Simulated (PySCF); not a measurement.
Point-charge models of `CCC(=O)NCC(F)(F)F` against its computed dipole.

Coordinates (PBE0-D3(BJ)/def2-SVP, Å) and charges (e) from the PBE0/pcSseg-1 density (PySCF):

| atom | x | y | z | Mulliken | IAO | Hirshfeld | ESP-fitted |
| --- | --- | --- | --- | --- | --- | --- | --- |
| C1 | -2.933 | 0.420 | 0.312 | -0.2589 | -0.4066 | -0.1151 | -0.2796 |
| C2 | -1.798 | -0.248 | -0.438 | -0.3202 | -0.3031 | -0.0711 | +0.0187 |
| C3 | -0.510 | -0.278 | 0.363 | +0.4623 | +0.4353 | +0.1812 | +0.6058 |
| O4 | -0.462 | -0.067 | 1.556 | -0.4290 | -0.4910 | -0.2668 | -0.5151 |
| N5 | 0.604 | -0.607 | -0.365 | -0.5440 | -0.3527 | -0.1145 | -0.5922 |
| C6 | 1.907 | -0.594 | 0.219 | -0.0568 | -0.2065 | -0.0477 | -0.0855 |
| C7 | 2.736 | 0.567 | -0.284 | +0.7578 | +0.8047 | +0.2535 | +0.5365 |
| F8 | 3.962 | 0.539 | 0.237 | -0.2629 | -0.2798 | -0.0885 | -0.2028 |
| F9 | 2.184 | 1.741 | 0.012 | -0.2565 | -0.2748 | -0.0892 | -0.1697 |
| F10 | 2.862 | 0.512 | -1.620 | -0.2808 | -0.2940 | -0.1013 | -0.1897 |
| H11 | -3.866 | 0.376 | -0.269 | +0.1174 | +0.1401 | +0.0428 | +0.0807 |
| H12 | -3.096 | -0.073 | 1.280 | +0.1345 | +0.1553 | +0.0421 | +0.0838 |
| H13 | -2.703 | 1.475 | 0.519 | +0.1252 | +0.1467 | +0.0427 | +0.0805 |
| H14 | -2.052 | -1.295 | -0.680 | +0.1533 | +0.1549 | +0.0488 | +0.0256 |
| H15 | -1.609 | 0.247 | -1.406 | +0.1353 | +0.1407 | +0.0440 | +0.0149 |
| H16 | 0.528 | -0.696 | -1.370 | +0.2007 | +0.2732 | +0.1306 | +0.3247 |
| H17 | 1.783 | -0.494 | 1.307 | +0.1706 | +0.1964 | +0.0554 | +0.1405 |
| H18 | 2.469 | -1.519 | 0.009 | +0.1519 | +0.1612 | +0.0533 | +0.1228 |

Problem. Compute μ = Σ q r for each scheme (1 e·Å = 4.803 D) and compare with the dipole of the full density.

Solution. The full density gives (-0.90, -1.98, -2.63) D, 3.41 D in size; dipole vectors point from the negative to the positive end.

```
    scheme     μx     μy     μz  size (D)  share of the full size (%)  angle to the full dipole (°)
  Mulliken  -2.05  -2.25  -1.05      3.22                          94                            34
       IAO  -1.36  -2.93  -2.50      4.09                         120                            13
 Hirshfeld  -0.43  -1.21  -1.87      2.27                          66                             6
ESP-fitted  -0.94  -1.98  -2.62      3.42                         100                             1
```

Problem. Which set comes closest?

Solution. Length of the difference vector: ESP-fitted 0.04 D, IAO 1.07 D, Hirshfeld 1.18 D, Mulliken 1.97 D. Closest: ESP-fitted. 

Problem. What is left for the Hirshfeld atoms' own dipoles?

Solution. The shares of the density sum to the whole, so what Σ q r misses lies in dipoles about the nuclei. The atomic dipoles sum to (-0.90, -1.98, -2.63) − (-0.43, -1.21, -1.87) = (-0.47, -0.77, -0.76) D, 1.18 D in size.

Problem. With the origin at the mean of the coordinates, (0.000, 0.000, -0.034) Å, which are the largest single terms, by size, of the Mulliken dipole along the direction of the full one?

Solution. C7 -3.11, O4 +2.20, F9 +2.00, F8 +1.97, C2 -1.43 D; all 18 atoms together +2.66 D. The single terms depend on the origin, their sum doesn't.

Problem. Give the size of the full dipole in other units.

Solution. 3.41 D = 1.342 au = 0.710 e·Å = 11.38 × 10⁻³⁰ C·m.

Isolated species at its PBE0-D3(BJ)/def2-SVP geometry (one conformer only).

These values come from a run that also computed NMR shieldings. Hardware: one thread, Arm Neoverse V1, no GPU (shared host). Cost: 38 s.

The values belong to the conformer `[CH3:1][CH2:2][C:3](=[O:4])[NH:5][CH2:6][C:7]([F:8])([F:9])[F:10]`: C1–C2–C3–O4 15°, C2–C3–N5–C6 176°, C3–N5–C6–C7 -108°, N5–C6–C7–F8 -178°.
